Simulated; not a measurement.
Consider the redistribution: `C#[C][Al]([CH3])[NH]C` + `O[CH](Cl)[GeH3]` → `C[NH][Al]([CH3])[Cl]` + `C#C[CH](O)[GeH3]`.

Computed with an electronic-structure code on PBE0-D4/def2-TZVP structures; ΔE is electronic, products minus reactants. CCSD(T)/CBS is the MP2 limit (def2-TZVPP, def2-QZVPP) plus CCSD(T) − MP2 in def2-TZVPP, frozen cores. DFT in def2-TZVPP. B3LYP here is the variant with VWN-RPA as its local correlation; programs differ in this. For Ge outer-core shells are correlated without core-valence functions, which leaves a few kJ/mol of doubt a bond. Scalar relativity is left out up to krypton. One conformer a species, not always the lowest.

| level | ΔE (kcal/mol) |
| --- | --- |
| PBE-D4 | -31.3 |
| r2SCAN-D4 | -32.2 |
| PBE0-D4 | -32.7 |
| B3LYP-D4 | -31.7 |
| r2SCAN | -32.1 |
| PBE0 | -32.6 |
| SCS-MP2/def2-TZVPP | -31.7 |
| HF/CBS(def2) | -32.9 |

What does CCSD(T)/CBS give? (Best estimate.)

The program gave: -31.3 kcal/mol. The listed levels differ from it by 0.0, -0.9, -1.4, -0.4, -0.8, -1.3, -0.4, -1.6 kcal/mol.

Largest T1 diagnostic among the species: 0.012.

From PBE to PBE0 (25 % exact exchange), in def2-TZVPP and without D4, ΔE moves by −1.5 kcal/mol.

CCSD(T)/CBS has its own doubt, a few kJ/mol and more with outer-core shells, so smaller differences from it don't rank the levels.

Wall-clock times of runs on species here (9 to 14 atoms): PBE-D4/def2-TZVPP single point (4 runs), 2.1 to 3.5 s each; CCSD(T)/def2-TZVPP single point (4 runs), 2 to 21 min each. They ran on 4 threads of Arm Neoverse V1 or Arm Neoverse V2. The hosts were shared, so the times are rough. The program was a development build.
